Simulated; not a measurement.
CH6FNSi, SMILES `CN[SiH2]F`. Charge 0, multiplicity 1.

```json
{"atom": "C1", "x (Å)": "1.257", "y (Å)": "0.065", "z (Å)": "-0.632"}
{"atom": "N2", "x (Å)": "0.055", "y (Å)": "-0.599", "z (Å)": "-0.171"}
{"atom": "Si3", "x (Å)": "-1.256", "y (Å)": "0.157", "z (Å)": "0.588"}
{"atom": "F4", "x (Å)": "-1.009", "y (Å)": "0.547", "z (Å)": "2.127"}
{"atom": "H5", "x (Å)": "2.090", "y (Å)": "-0.020", "z (Å)": "0.075"}
{"atom": "H6", "x (Å)": "1.583", "y (Å)": "-0.333", "z (Å)": "-1.597"}
{"atom": "H7", "x (Å)": "1.053", "y (Å)": "1.129", "z (Å)": "-0.773"}
{"atom": "H8", "x (Å)": "0.142", "y (Å)": "-1.600", "z (Å)": "-0.101"}
{"atom": "H9", "x (Å)": "-2.395", "y (Å)": "-0.789", "z (Å)": "0.581"}
{"atom": "H10", "x (Å)": "-1.520", "y (Å)": "1.442", "z (Å)": "-0.098"}
```

(1) List the harmonic frequencies (cm⁻¹, unscaled) at PBE0-D4/def2-TZVP. (An estimate is asked.)

(2) Is this a minimum?

(3) Give the ideal-gas thermochemistry at 298.15 K and 1 bar (rigid rotor, harmonic oscillator; point group C1, symmetry number 1).

(4) And at 400, 500, 600, 800 and 1000 K?

(5) Rotational constants (cm⁻¹)?

Answers

(1) Computed: 100, 141, 248, 324, 441, 656, 776, 812, 872, 932, 944, 1109, 1146, 1165, 1419, 1462, 1485, 1518, 2246, 2255, 3023, 3081, 3115, 3630.

(2) Yes, all 24 modes are real.

(3) Zero-point energy 196.8 kJ/mol; H(298) − E = 214.8 kJ/mol; entropy 317.3 J/(mol·K), of which translation 163.4, rotation 105.8, vibration 48.1; G(298) − E = 120.2 kJ/mol.

(4) 
```json
{"T (K)": "400", "H − E (kJ/mol)": "224.9", "S (J/mol/K)": "346.3", "G − E (kJ/mol)": "86.4"}
{"T (K)": "500", "H − E (kJ/mol)": "236.6", "S (J/mol/K)": "372.4", "G − E (kJ/mol)": "50.4"}
{"T (K)": "600", "H − E (kJ/mol)": "249.9", "S (J/mol/K)": "396.6", "G − E (kJ/mol)": "12.0"}
{"T (K)": "800", "H − E (kJ/mol)": "280.1", "S (J/mol/K)": "439.8", "G − E (kJ/mol)": "-71.8"}
{"T (K)": "1000", "H − E (kJ/mol)": "313.9", "S (J/mol/K)": "477.5", "G − E (kJ/mol)": "-163.6"}
```

(5) 0.4362, 0.1131, 0.101.

Wall-clock times of runs on this molecule (10 atoms): PBE0-D4/def2-TZVP relaxation, 42 s; PBE0-D4/def2-TZVP vibrational analysis, 3.2 min. They ran on 2 threads of AMD EPYC 7R13. The hosts were shared with other jobs. The program was a development build.
